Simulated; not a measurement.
# Which is lower?

The two ends of one reaction step of CH$_{5}$ClGaN, singlet (PBE0-D4/def2-TZVP).

A:

Ga1  (-0.548, 0.525, 0.468)
N2  (1.395, -0.162, 0.029)
C3  (-1.756, -0.280, -0.604)
H4  (1.363, -0.758, -0.792)
Cl5  (-0.049, 1.399, 2.375)
H6  (2.047, 0.596, -0.142)
H7  (1.753, -0.704, 0.809)
H8  (-1.404, -0.626, -1.573)
H9  (-2.800, 0.008, -0.569)
(Å)

B:

```csv
atom,x (Å),y (Å),z (Å)
Ga1,0.0409,0.2914,0.4687
N2,1.8156,-0.0326,0.4394
C3,-1.3066,-0.2907,-0.8090
H4,-0.8666,-0.8822,-1.6125
Cl5,-0.5445,1.4796,2.1741
H6,2.2865,-0.5664,-0.2700
H7,2.4419,0.3110,1.1470
H8,-1.8048,0.5797,-1.2394
H9,-2.0623,-0.8899,-0.2983
```

Computed with an electronic-structure code (basis: def2-TZVPP); correlated methods freeze the cores. Filled d shells of the heavier atoms are correlated. The def2 sets are not built for correlating such inner shells, so the correlated values are less sure here. B3LYP uses VWN-RPA correlation.

Which structure is lower at CCSD(T), and by how much? (Judge from chemistry; the value comes from the calculation.)

Computed: B, by 2.093 eV (electronic energy, against the other). By their contacts, A is CH₅ClGaN ([CH2][Ga]([NH3])[Cl]) and B is CH₅ClGaN ([CH3][Ga]([NH2])[Cl]).

All methods give the same order:

| method | E(B) − E(A) (eV) |
| --- | --- |
| SPW92 | -1.979 |
| PBE-D4 | -1.989 |
| BLYP-D4 | -1.976 |
| r2SCAN-D4 | -2.089 |
| B97M-V | -2.095 |
| PBE0-D4 | -2.143 |
| B3LYP-D4 | -2.105 |
| r2SCAN0-D4 | -2.195 |
| BHLYP-D4 | -2.272 |
| CAM-B3LYP-D4 | -2.230 |
| wB97X-V | -2.284 |
| wB97M-V | -2.183 |
| B2PLYP | -2.123 |
| PBE-QIDH | -2.222 |
| RPA on PBE | -2.035 |
| HF | -2.463 |
| MP2 | -2.139 |
| CCSD | -2.178 |
| CCSD(T) | -2.093 |

T1 diagnostic: at most 0.014. The restricted Hartree–Fock reference is unstable towards an unrestricted one at one or more of these structures.

Labels in which every atom is bracketed show which atoms are joined, not bond orders.

For scale, one of the runs: CCSD(T)/def2-TZVPP, 222 basis functions, launched by `dft run in.yaml --threads 4 --pin off --events-out ev --progress --plain --max-ram 9574MiB`. The run took 3 min on 4 CPU threads of an Arm Neoverse N1 (shared host), with 3.4 GiB of host memory at its peak.
